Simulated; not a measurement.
Family: cubic cages (RGeO1.5)8. All species are isolated molecules in the gas phase. Each species was relaxed from one start; no search for lower structures was made at this level. Multiplicities of some members were assumed. All members: neutral, multiplicity 1. Level: PBE0-D3(BJ)/def2-SVP // PBE-D3(BJ)/def2-SVP, beside PBE-D3(BJ)/def2-SVP at the same geometries.  The removal energy is E(N − 1 electrons) − E(N electrons) at the parent's geometry.

| species | vertical ionisation energy (Delta-SCF), PBE (eV) | vertical ionisation energy (Delta-SCF), PBE0-D3(BJ) (eV) |
|---|---|---|
| (NH2GeO1.5)8 cube | 7.56 | 8.74 |
| (CH3GeO1.5)8 cube | 8.13 | 9.29 |
| (SiH3GeO1.5)8 cube | 8.16 | 9.01 |
| (HGeO1.5)8 cube | 8.88 | 10.06 |
| (OHGeO1.5)8 cube | 9.16 | withheld |
| (FGeO1.5)8 cube | 10.69 | 12.10 |

Question: Fit y = a + b·x, y being the vertical ionisation energy (Delta-SCF) at the first level, to the 5 complete rows by least squares, with x = the PBE value in eV. Give a, b and the rms residual, and predict the withheld value.

Answer: Means of the 5 rows: x̄ = 8.684, ȳ = 9.84 eV. Σ(x − x̄)² = 5.9073 and Σ(x − x̄)(y − ȳ) = 6.5527, so b = 1.109 and a = ȳ − b·x̄ = 0.209 eV. The rms residual is 0.133 eV. At x = 9.16 the line gives 10.37 eV. The run for (OHGeO1.5)8 cube gave 10.56 eV, so the line is off by 0.19 eV, within twice the rms residual.

Codes: unnamed code.
